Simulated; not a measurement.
Species: the mendelevium ion Md3+. Configuration: [Rn] 5f12.

All-electron calculation, scalar-relativistic Kohn-Sham, LDA (Slater exchange, Perdew-Wang correlation), spin-polarised, spherical densities, finite nucleus; open shells are filled with parallel spins first (spin-orbit coupling, left out, can overturn this in heavy ions); Fermi nuclear charge, rms radius 5.89 fm (estimated from 0.836 A^(1/3) + 0.57 fm). Program: a radial shooting solver on a logarithmic mesh with Libxc functionals.

Energy parts (eV):
| part | energy |
|---|---|
| total | -968444.13 |
| kinetic | 1189434.52 |
| electron-nucleus | -2496006.30 |
| Hartree | 352906.01 |
| exchange-correlation | -14778.35 |

Orbitals (lengths in bohr, moments of r in powers of bohr; <r^-3> diverges for s and p1/2; r(90%) holds 90 % of the orbital's charge):
orbital  occ.  eigenvalue (eV)      <r^2>   <1/r>  r(90%)  <r^-3>
1s down     1        -146136.2  0.0001990   146.6  0.0221       -
1s up       1        -146136.2  0.0001990   146.6  0.0221       -
2s up       1        -28381.87   0.002934   34.63  0.0778       -
2s down     1        -28381.85   0.002934   34.63  0.0778       -
2p up       3        -22724.02   0.002775   27.26  0.0779   71400
2p down     3        -22724.00   0.002775   27.26  0.0779   71400
3s up       1        -7394.764    0.01885   12.63   0.189       -
3s down     1        -7394.462    0.01885   12.63   0.189       -
3p up       3        -5856.919    0.02107   10.60   0.202   17970
3p down     3        -5856.601    0.02107   10.60   0.202   17970
3d up       5        -4708.347    0.01770   9.711   0.190    1816
3d down     5        -4708.086    0.01770   9.712   0.190    1817
4s up       1        -2002.528    0.08532   5.541   0.393       -
4s down     1        -2002.306    0.08532   5.541   0.393       -
4p up       3        -1502.089     0.1025   4.737   0.433    4964
4p down     3        -1501.882     0.1025   4.737   0.433    4964
4d up       5        -1064.771     0.1107   4.271   0.458   465.4
4d down     5        -1064.543     0.1107   4.271   0.457   465.4
4f up       7        -625.0409     0.1041   3.933   0.459   107.7
4f down     7        -624.7260     0.1041   3.933   0.459   107.7
5s up       1        -486.0313     0.3452   2.577   0.783       -
5s down     1        -485.1276     0.3449   2.579   0.782       -
5p up       3        -324.3828     0.4478   2.181   0.897    1302
5p down     3        -323.2844     0.4473   2.183   0.896    1304
5d up       5        -173.6126     0.6019   1.834    1.06   102.8
5d down     5        -172.3929     0.6016   1.835    1.06   103.0
6s up       1         -92.5187      1.644   1.097    1.72       -
6s down     1         -91.5258      1.653   1.094    1.73       -
6p up       3         -54.5552      2.605  0.8482    2.19   203.7
6p down     3         -53.8633      2.631  0.8434    2.21   200.7
5f up       7         -36.6086      1.281   1.288    1.63   13.02
5f down     5         -35.4685      1.301   1.282    1.65   12.93

The highest occupied level is 5f down at -35.469 eV. The electron density at the nucleus is 1.489e+07 e/bohr^3 (large components only). The density falls to 0.001 e/bohr^3 at r = 3.27 bohr. Summed over all electrons, <r^2> = 47.58 bohr^2, which gives a Langevin (diamagnetic) susceptibility term of -37.7 x 10^-6 cm^3/mol.

The run behind this took 0.37 s on one thread (processor not recorded).
